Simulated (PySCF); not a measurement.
Several orderings of computed values.

Each SMILES stands for a single optimised conformer of the isolated species, non-relativistic unless stated; the electronic structure was computed with PySCF and density fitting.

The conformers computed, where there is a choice (atom-mapped SMILES and torsion angles):
- `[CH3:1][NH:2][C:3](=[O:4])[CH:5]1[CH2:6][O:7][CH2:8]1`: C1–N2–C3–O4 0°, N2–C3–C5–C6 -68°
- `[CH2:1]=[CH:2][c:3]1[n:4][cH:5][n:6][c:7]([F:8])[n:9]1`: C1–C2–C3–N4 180°
- `[CH2:1]=[N:2][CH2:3][C@@H:4]([CH:5]=[O:6])[O:7][CH3:8]`: C1–N2–C3–C4 -117°, N2–C3–C4–C5 158°, C3–C4–C5–O6 -43°, C3–C4–O7–C8 73°
- `[CH3:1][O:2][CH2:3]/[CH:4]=[N:5]\[C:6]([CH3:7])=[O:8]`: C1–O2–C3–C4 -90°, O2–C3–C4–N5 -4°, C4–N5–C6–C7 -95°
- `[CH3:1][NH:2][NH2:3]`: H–N3–N2–C1 76°, H–N3–N2–C1 -163°
- `[CH3:1][O:2][CH2:3]/[CH:4]=[N:5]/[C:6]([CH3:7])=[O:8]`: C1–O2–C3–C4 72°, O2–C3–C4–N5 -145°, C4–N5–C6–C7 -109°
- `[CH:1]#[C:2][CH2:3][CH2:4][CH3:5]`: C2–C3–C4–C5 180°

The conformers of `O=CNC/C=C/CO` and `NC(=O)[C@@H]1CCOC1` aren't listed.

Question: Rank by dipole moment, lowest first (B3LYP/def2-SVPD at GFN2-xTB geometries).
A. `C[C@@H]1C(=C1)C` (C5H8)
B. `COC/C=N\C(C)=O` (C5H9NO2)
C. `CNC(=O)C1COC1` (C5H9NO2)
D. `CNN` (CH6N2)
E. `C1CC12CC2` (C5H8)
F. `C=Cc1ncnc(F)n1` (C5H4FN3)
G. `C=NC[C@@H](C=O)OC` (C5H9NO2)

Answer: E (0.00 D), A (0.81 D), D (1.90 D), G (2.12 D), F (2.29 D), B (3.82 D), C (4.41 D).

Q: Give the two extremes of that set in atomic units.

A: `C1CC12CC2`: 0.00 au; `CNC(=O)C1COC1`: 1.73 au.

Question: Rank by electronic spatial extent ⟨r²⟩ about the centre of nuclear charge, lowest first (B3LYP/def2-SVPD at GFN2-xTB geometries).
A. `CNN` (CH6N2)
B. `CC1=C[C@@H]1C` (C5H8)
C. `O(C/C=N/C(=O)C)C` (C5H9NO2)
D. `COC/C=N\C(C)=O` (C5H9NO2)

Answer: A (189 bohr²), B (469 bohr²), D (955 bohr²), C (1429 bohr²).

Q: By how much do the two ends of that ranking differ?

A: By 1240 bohr², between `COC/C=N/C(C)=O` and `CNN` (methylhydrazine).

Question: Rank by lowest triplet excitation (Tamm–Dancoff), lowest first (TDA B3LYP/def2-SVPD at GFN2-xTB geometries).
A. `O=CNC/C=C/CO`
B. `COC/C=N/C(C)=O`
C. `C#CC(C)C`
D. `C1CC12CC2`
E. `C[C@@H]1C(C)=C1`
F. `C=Cc1ncnc(F)n1`
G. `CNC(=O)C1COC1`
H. `C=NC[C@@H](C=O)OC`

Answer: F (3.39 eV), H (3.62 eV), B (3.89 eV), E (4.20 eV), A (4.51 eV), G (5.27 eV), C (5.56 eV), D (7.39 eV).

Question: Rank by smallest rotational constant, lowest first (GFN2-xTB).
A. `CC(=O)/N=C/COC`
B. `Cc1cnoc1[SiH3]`
C. `C#CC(C)C`
D. `COC/C=N\C(C)=O`
E. `C=Cc1ncnc(F)n1`
F. `C#CCCC`

Answer: A (0.789 GHz), E (0.981 GHz), B (1.256 GHz), D (1.435 GHz), F (2.156 GHz), C (2.894 GHz).

Question: Rank by HOMO energy, highest first (B3LYP/def2-SVPD at GFN2-xTB geometries).
A. `C#CC(C)C` (C5H8)
B. `NC(=O)[C@@H]1CCOC1` (C5H9NO2)
C. `C=NC[C@@H](C=O)OC` (C5H9NO2)
D. `C1CC12CC2` (C5H8)
E. `n1cnc(nc1C=C)F` (C5H4FN3)
F. `COC/C=N\C(C)=O` (C5H9NO2)
G. `N(N)C` (CH6N2)
H. `CC1=C[C@@H]1C` (C5H8)

Answer: G (-6.28 eV), H (-6.61 eV), F (-6.99 eV), C (-7.10 eV), B (-7.26 eV), A (-7.48 eV), D (-7.65 eV), E (-8.04 eV).

Q: By how much do the two ends of that ranking differ?

A: By 1.76 eV, between `CNN` (methylhydrazine) and `C=Cc1ncnc(F)n1`.

Question: Rank by lowest singlet excitation, highest first (TDDFT B3LYP/def2-SVPD at GFN2-xTB geometries).
A. `CC1=C[C@@H]1C` (C5H8)
B. `C=Cc1ncnc(F)n1` (C5H4FN3)
C. `COC/C=N/C(C)=O` (C5H9NO2)
D. `NNC` (CH6N2)

Answer: A (6.20 eV), D (5.59 eV), C (4.32 eV), B (4.17 eV).

Timing: 13 timed runs behind this (inputs of 9 to 17 atoms) took 9.9 to 79 s of wall time each (median 49 s), on one thread of various Arm Neoverse and Intel Xeon processors (where recorded). Some hosts were shared with other jobs.
